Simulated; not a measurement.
Results of a calculation; reference values are marked as such.
Problem. Code: a radial shooting solver on a logarithmic mesh with Libxc functionals. Model: scalar-relativistic Kohn-Sham, exchange-only LDA, spin-polarised, spherical densities, finite nucleus; open shells are filled with parallel spins first (spin-orbit coupling, left out, can overturn this in heavy ions); Fermi nuclear charge, rms radius of each element as measured or else 0.836 A^(1/3) + 0.57 fm. Response by self-consistent Sternheimer equations with the Hartree and adiabatic exchange-only LDA kernel, the relativistic mass of each level held fixed and spin-orbit coupling left out. For heavy and open-shell atoms this level of theory can miss by tens of per cent. Estimate the static dipole polarisabilities of Sm ([Xe] 4f6 6s2) and No ([Rn] 5f14 7s2) and the C6 coefficients of the three pairs.

Solution. alpha = 195.5 and 112.6 bohr^3; C6 = 3196 (Sm-Sm), 2176 (Sm-No), 1527 (No-No) hartree bohr^6.

Time and hardware: of two timed runs behind this, the shorter took 1.3 s of wall time and the longer 1.9 s, on one thread (processor not recorded).
